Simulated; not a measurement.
Ionisation ladder of promethium, from Pm I to Pm XXII. Each ion is in the ground configuration listed by NIST, and IE = E(next ion) - E(this ion). Method: Dirac Kohn-Sham, PBE, spin-unpolarised, spherical densities, finite nucleus; open shells fill j = l - 1/2 first; Fermi nuclear charge, rms radius 4.962 fm; computed with a radial shooting solver on a logarithmic mesh with Libxc functionals.

species	configuration	E (hartree)	IE, Delta-SCF (eV)	-e(HOMO) (eV)	HOMO	IE, NIST (eV)	kind	error (eV)
Pm I	[Xe] 4f5 6s2	-10026.5810	5.868	2.244	4f5/2	5.582	exp.	+0.286
Pm II	[Xe] 4f5 6s1	-10026.3654	10.929	8.244	4f5/2	10.94	semi-emp.	-0.009
Pm III	[Xe] 4f5	-10025.9637	23.278	15.282	4f5/2	22.4	semi-emp.	+0.838
Pm IV	[Xe] 4f4	-10025.1083	41.228	31.800	4f5/2	41.2	semi-emp.	+0.058
Pm V	[Xe] 4f3	-10023.5932	69.318	51.060	4f5/2	-		-
Pm VI	[Kr] 4d10 4f3 5s2 5p5	-10021.0458	83.319	66.626	4f5/2	85	theory	-1.681
Pm VII	[Kr] 4d10 4f3 5s2 5p4	-10017.9839	97.773	82.898	4f5/2	101	theory	-3.227
Pm VIII	[Kr] 4d10 4f3 5s2 5p3	-10014.3908	112.63	99.828	4f5/2	116	theory	-3.4
Pm IX	[Kr] 4d10 4f3 5s2 5p2	-10010.2517	133.21	117.38	4f5/2	138	theory	-4.8
Pm X	[Kr] 4d10 4f3 5s2 5p1	-10005.3563	149.34	135.97	4f5/2	155	theory	-5.7
Pm XI	[Kr] 4d10 4f3 5s2	-9999.8683	168.54	155.14	4f5/2	174	theory	-5.5
Pm XII	[Kr] 4d10 4f2 5s2	-9993.6746	196.39	182.21	4f5/2	202	theory	-5.6
Pm XIII	[Kr] 4d10 4f1 5s2	-9986.4574	225.74	210.82	4f5/2	229	theory	-3.3
Pm XIV	[Kr] 4d10 5s2	-9978.1615	252.62	243.10	5s1/2	248	theory	+4.6
Pm XV	[Kr] 4d10 5s1	-9968.8780	271.90	262.20	5s1/2	269	theory	+2.9
Pm XVI	[Kr] 4d10	-9958.8859	431.05	414.20	4d5/2	430	theory	+1.1
Pm XVII	[Kr] 4d9	-9943.0451	465.22	448.02	4d5/2	462	theory	+3.2
Pm XVIII	[Kr] 4d8	-9925.9485	500.07	482.54	4d5/2	497	theory	+3.1
Pm XIX	[Kr] 4d7	-9907.5711	535.59	517.72	4d5/2	534	theory	+1.6
Pm XX	[Kr] 4d6	-9887.8886	571.75	553.56	4d5/2	569	theory	+2.8
Pm XXI	[Kr] 4d5	-9866.8771	608.56	590.05	4d5/2	609	theory	-0.4
Pm XXII	[Kr] 4d4	-9844.5130	652.19	633.20	4d3/2	651	theory	+1.2

Reference values: NIST Atomic Spectra Database (exp. = measured, semi-emp. = semi-empirical, theory = theoretical value adopted there). Errors are taken from the NIST values before rounding. The ionisation energy per charge of the ion left behind rises most, in proportion, at Pm XVI ([Kr] 4d10), from 18.127 to 26.941 eV. Against the entries that are not theoretical the mean signed error is +2.2 % and the largest +5.1 %. Spin polarisation and multiplet splitting are left out, so open shells lie too high by an amount that depends on their filling.

Beside tabulated values, note that spin-unpolarised runs miss the spin-polarisation part of the exchange energy of open shells. No tabulated value is given for the 4+ ions of Nd, Pm and Eu to Yb, where it belongs to another shell than the one emptied here.

Timing: 23 timed runs behind this took 0.1 to 3.9 s of wall time each (median 0.14 s), on one thread (processor not recorded).
